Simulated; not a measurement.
Ac45+, configuration [Kr] 4d8. Calculated with a radial shooting solver on a logarithmic mesh with Libxc functionals: scalar-relativistic Kohn-Sham, r2SCAN, spin-polarised, spherical densities, finite nucleus; open shells are filled with parallel spins first (spin-orbit coupling, left out, can overturn this in heavy ions); meta-GGA in the generalised Kohn-Sham scheme; Fermi nuclear charge, rms radius 5.6697 fm.

Unscreened Slater integrals over Kohn-Sham orbitals (eV). They are taken over the spin-up orbitals.

\begin{tabular}{lr}
integral & value \\ \hline
F0(4d,4d) & 73.793 \\
F2(4d,4d) & 37.617 \\
F4(4d,4d) & 25.645 \\
F0(4d,4p) & 73.658 \\
F2(4d,4p) & 37.724 \\
G1(4d,4p) & 46.868 \\
G3(4d,4p) & 30.064 \\
F0(4d,4s) & 75.341 \\
G2(4d,4s) & 37.625 \\
F0(4p,4p) & 73.736 \\
F2(4p,4p) & 38.378 \\
F0(4p,4s) & 75.374 \\
G1(4p,4s) & 50.646 \\
F0(4s,4s) & 77.205 \\
\end{tabular}

Derived for the open shells (J is the average intra-shell exchange parameter used in DFT+U). 4d: Racah B = F2/49 - 5 F4/441 = 0.4769 eV, C = 35 F4/441 = 2.035 eV, C/B = 4.27, F4/F2 = 0.682, J = (F2 + F4)/14 = 4.519 eV.

Run time: the run behind this needed 0.15 s of wall time on one thread (processor not recorded).
